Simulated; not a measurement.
System: GaAs, charge 0, triplet. GaAs (SMILES [Ga]=[As], triplet).
B3LYP-D3(BJ)/def2-TZVP minimum from the program:
```xyz
2

Ga     0.0000     0.0000    -1.2139
As     0.0000     0.0000     1.1404
```
Charge 0, spin multiplicity 3. The state computed is ³Π (σ¹π³), not the molecule's ³Σ⁻ ground state (σ²π²), which has a longer bond.

Total energies in cc-pVTZ, 8 correlated electrons, 28 frozen orbitals. Open shells are spin-unrestricted; no spin-orbit coupling. Correlated methods leave the cores frozen (noble-gas shells, and filled d and f shells in the p block). No relativity. The UHF reference of AsGa ([Ga]=[As], triplet) is spin-contaminated (<S^2> 0.07 over the pure value). The determinant of AsGa ([Ga]=[As], triplet) is a saddle point of the SCF energy; a lower one exists, which strains HF and MP2.

| method | program | energy (Eh) | minus CCSDT(Q) (mEh) |
|---|---|---|---|
| HF | unnamed code | -4157.51290 | 181.84 |
| MP2 | unnamed code | -4157.65732 | 37.43 |
| CCSD | unnamed code | -4157.68263 | 12.11 |
| CCSD(T) | unnamed code | -4157.69235 | 2.39 |
| CCSDT(Q) | unnamed code | -4157.69474 | 0.00 |

Rough core times of the program's runs on a shared machine: CCSD(T) 50 s, CCSDT(Q) 2 min.
